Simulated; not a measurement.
Initial-state core-level shifts of the polonium ion Po+ when its valence configuration changes from [Hg] 6p3. Method: Dirac Kohn-Sham, PBE, spin-unpolarised, spherical densities, finite nucleus; open shells fill j = l - 1/2 first; Fermi nuclear charge, rms radius 5.5628 fm; computed with a radial shooting solver on a logarithmic mesh with Libxc functionals. Shifts are changes of the shell-averaged eigenvalues in eV (positive: less bound); the change of the density at the nucleus, which sets a Mossbauer isomer shift, is in e/bohr^3, on a base of 3.216e+06.

[
 {"valence": "[Xe] 4f13 5d10 6s2 6p4", "2s": "-23.900", "3p": "-26.201", "4s": "-22.728", "5s": "-11.260", "density at nucleus": "+393.1"},
 {"valence": "[Xe] 4f14 5d10 6s1.5 6p3.5", "2s": "-1.022", "3p": "-1.026", "4s": "-1.027", "5s": "-1.014", "density at nucleus": "-188.3"},
 {"valence": "[Xe] 4f14 5d8 6s2 6p5", "2s": "-14.144", "3p": "-13.886", "4s": "-13.596", "5s": "-12.387", "density at nucleus": "+226.7"},
 {"valence": "[Xe] 4f14 5d9 6s1.5 6p4.5", "2s": "-8.010", "3p": "-7.897", "4s": "-7.764", "5s": "-7.187", "density at nucleus": "-93.9"},
 {"valence": "[Xe] 4f14 5d10 6s1 6p4", "2s": "-2.023", "3p": "-2.031", "4s": "-2.034", "5s": "-2.007", "density at nucleus": "-382.6"},
 {"valence": "[Xe] 4f13 5d10 6s1.5 6p4.5", "2s": "-24.888", "3p": "-27.193", "4s": "-23.719", "5s": "-12.234", "density at nucleus": "+182.9"},
 {"valence": "[Xe] 4f12.5 5d10 6s2 6p4.5", "2s": "-36.166", "3p": "-39.636", "4s": "-34.284", "5s": "-16.925", "density at nucleus": "+595.5"},
 {"valence": "[Xe] 4f12.5 5d9 6s2 6p5.5", "2s": "-43.545", "3p": "-46.856", "4s": "-41.310", "5s": "-23.219", "density at nucleus": "+715.6"},
 {"valence": "[Xe] 4f14 5d9.5 6s2 6p3.5", "2s": "-3.505", "3p": "-3.449", "4s": "-3.386", "5s": "-3.119", "density at nucleus": "+55.6"}
]

Run times: 10 timed runs behind this took 0.22 s of wall time each, on one thread (processor not recorded).
